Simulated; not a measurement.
Reactions of `O=CB[SiH3]`.

Computed with an electronic-structure code on PBE0-D4/def2-TZVP structures; ΔE is electronic, products minus reactants. CBS: MP2 limit from def2 TZ/QZ plus the TZ coupled-cluster correction, frozen cores. This one scheme is used for every species, atoms too. No spin–orbit coupling; open shells (•) take unrestricted orbitals. Spin–orbit coupling would lower the free atoms: a little for B, C, O, Si. Elements past krypton have def2 core potentials. For Br, Ga, Te outer-core shells are correlated without core-valence functions, so the limit isn't a true one: a few kJ/mol of doubt a bond, and 10 to 20 or more in all where bonds break to atoms. Scalar relativity is left out up to krypton. One conformer a species, not always the lowest. Close contacts that the SMILES don't draw, and that count in the energies: Cl···B 2.28 Å in `B[SiH2][SiH2]Cl`.

```json
{"reaction": "`O=CB[SiH3]` + `OCF` → `FCOB[SiH3]` + `C=O`", "CCSD/CBS(def2) (eV)": "-1.35"}
{"reaction": "`O=CB[SiH3]` + CH₃OH → `COBC=O` + SiH₄", "CCSD/CBS(def2) (eV)": "-1.79"}
{"reaction": "`O=CB[SiH3]` + HBr → `O=CBBr` + SiH₄", "CCSD/CBS(def2) (eV)": "-1.07"}
{"reaction": "`O=CB[SiH3]` → `B1OC[SiH2]1`", "CCSD/CBS(def2) (eV)": "-1.45"}
{"reaction": "`O=CB[SiH3]` → B• + C• + 5 H• + O• + Si•", "CCSD/CBS(def2) (eV)": "31.92"}
{"reaction": "`O=CB[SiH3]` + `B[SiH2][SiH2]Cl` → `O=CBCl` + `B[SiH2][SiH2][SiH3]`", "CCSD/CBS(def2) (eV)": "-0.40"}
{"reaction": "`O=CB[SiH3]` + `[OH][Ga]([Br])[Br]` → `[SiH3][O][Ga]([Br])[Br]` + `BC=O`", "CCSD/CBS(def2) (eV)": "-1.17"}
{"reaction": "`O=CB[SiH3]` + HCl → `O=CBCl` + SiH₄", "CCSD/CBS(def2) (eV)": "-1.13"}
{"reaction": "`O=CB[SiH3]` → `B[SiH]1CO1`", "CCSD/CBS(def2) (eV)": "-0.15"}
{"reaction": "`O=CB[SiH3]` + H₂Te → `O=CB[TeH]` + SiH₄", "CCSD/CBS(def2) (eV)": "-1.02"}
```

Task: Give the CCSD(T)/CBS values in the same order. (Best estimate.)

Result: the program gave: -1.31, -1.74, -1.04, -1.43, 32.45, -0.32, -1.12, -1.09, -0.13, -1.01 eV.

Largest T1 diagnostic: 0.021, for `BC=O`.

Wall-clock times of runs on species here (2 to 13 atoms): PBE0-D4/def2-TZVP relaxation (20 runs), 0.65 s to 5.3 min each on 2 to 4 threads, plus one NVIDIA H100 GPU for one of the runs; PBE0-D4/def2-TZVP vibrational analysis (20 runs), 1.5 s to 4.5 min each on 2 to 4 threads, plus one NVIDIA H100 GPU for one of the runs. They ran on various AMD EPYC, Arm Neoverse and Intel Xeon processors (where recorded). Some hosts and some GPUs were shared, so the times are rough. The program was a development build.
